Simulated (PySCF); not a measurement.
Two species compared at the same levels of theory.

First species: C₆H₉NO₂.
Atom-mapped SMILES: `[CH3:1][C@@H:2]1[CH2:3][O:4][C@@H:5]([C:6]#[N:7])[CH2:8][O:9]1` (hydrogens: H10, H11, H12 on C1; H13 on C2; H14, H15 on C3; H16 on C5; H17, H18 on C8)

Geometry (PBE0-D3(BJ)/def2-SVP, Å), atoms numbered from 1 in this order:
```
atom  x, y, z in Å
C1     2.3307   -0.4651    0.4734
C2     0.9716   -0.5133   -0.1798
C3     0.7332    0.6412   -1.1396
O4    -0.5795    0.6175   -1.6515
C5    -1.5308    0.6422   -0.6215
C6    -2.8700    0.5993   -1.2096
N7    -3.9428    0.5409   -1.6364
C8    -1.3069   -0.5305    0.3375
O9    -0.0072   -0.4759    0.8428
H10    3.1298   -0.5361   -0.2788
H11    2.4542    0.4736    1.0343
H12    2.4386   -1.3008    1.1785
H13    0.8541   -1.4578   -0.7513
H14    1.4085    0.5821   -2.0049
H15    0.9208    1.5973   -0.6093
H16   -1.4431    1.5836   -0.0386
H17   -1.4876   -1.4739   -0.2147
H18   -2.0048   -0.4777    1.1855
```

Second species: aminodifluoroborane, BF₂H₂N.
SMILES with atom numbers: `[NH2:1][B:2]([F:3])[F:4]` (hydrogens: H5, H6 on N1)

Structure used (PBE0-D3(BJ)/def2-SVP), in Å, numbered top down from 1:
```
atom  x, y, z in Å
N1    -0.7437   -0.0426    0.0083
B2     0.6481    0.0385   -0.0200
F3     1.4017   -1.0574   -0.0039
F4     1.2684    1.2140   -0.0637
H5    -1.3345    0.7760   -0.0034
H6    -1.2339   -0.9246    0.0396
```

Levels: PBE0/def2-SVPD for HOMO energy, LUMO energy, HOMO–LUMO gap and static isotropic polarisability; TDDFT PBE0/def2-SVPD for lowest singlet excitation; TDA PBE0/def2-SVPD for lowest triplet excitation (Tamm–Dancoff); ΔSCF PBE0/def2-SVPD for vertical ionisation energy. Geometries: PBE0-D3(BJ)/def2-SVP. All species are isolated and taken at one optimised geometry, non-relativistic unless stated; the electronic structure was computed with PySCF and density fitting.

The conformers computed, where there is a choice (atom-mapped SMILES and torsion angles):
- `[NH2:1][B:2]([F:3])[F:4]`: H–N1–B2–F3 180°, H–N1–B2–F3 0°

The conformers of `C[C@@H]1CO[C@@H](C#N)CO1` aren't listed.

```tsv
property	column X	column Y
HOMO energy	-8.76 eV	-7.66 eV
LUMO energy	0.17 eV	0.06 eV
HOMO–LUMO gap	8.93 eV	7.72 eV
lowest singlet excitation	7.49 eV	6.40 eV
lowest triplet excitation (Tamm–Dancoff)	7.13 eV	6.03 eV
static isotropic polarisability	23.9 au	81.8 au
vertical ionisation energy	11.48 eV	9.55 eV
```

(1) Which column belongs to which species?

(2) How does each property change from the first species to the second?

Results:

(1) Column X is the second species and column Y the first. The first has 18 atoms and 68 electrons, the second 6 and 32.

(2) HOMO energy -1.10 eV; LUMO energy +0.11 eV; HOMO–LUMO gap +1.21 eV; lowest singlet excitation +1.09 eV; lowest triplet excitation (Tamm–Dancoff) +1.10 eV; static isotropic polarisability -57.9 au; vertical ionisation energy +1.93 eV.

On the first: The polarisability is 12.13 Å³ as a volume (1 au = 0.148185 Å³), or 1.20 au for each of the 68 electrons. S1 lies 1.32 eV below the HOMO–LUMO gap; its leading configuration is HOMO→LUMO, weight 0.96.

On the second: The ΔSCF ionisation energy exceeds −ε(HOMO) by 2.72 eV with PBE0. No computed singlet falls in the visible range (750 to 380 nm, 1.65 to 3.26 eV); S1 lies 4.23 eV above its blue end.

Of two timed runs behind this (TDDFT PBE0/def2-SVPD; inputs of 6 to 18 atoms), the shorter needed 9.8 s of wall time and the longer 1.9 min, on one thread (processor not recorded).
